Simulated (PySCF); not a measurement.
# Finite-field polarisability of Mg²⁺ (magnesium, charge +2)

[Ne], closed-shell 1S. All numbers are calculated (PySCF 2.14, no relativity, point nucleus, in aug-cc-pCVTZ (8s7p5d3f, 75 functions)). Frozen: 1s2. Energy changes in a uniform field (μhartree):

| axis | F (au) | HF | MP2 | CCSD | CCSD(T) |
| --- | --- | --- | --- | --- | --- |
| x | 0.022 | -101.172 | -104.850 | -104.320 | -104.544 |
| x | 0.044 | -404.765 | -419.492 | -417.372 | -418.266 |

Task: Derive α along x at CCSD(T) from the two fields.

Result: With ΔE = −αF²/2 − γF⁴/24, α = −(16 ΔE(F) − ΔE(2F))/(6F²) = 0.4320 bohr³.

Task: And the mean polarisability at each level?

Result: HF 0.4180, MP2 0.4332, CCSD 0.4310, CCSD(T) 0.4320 bohr³.
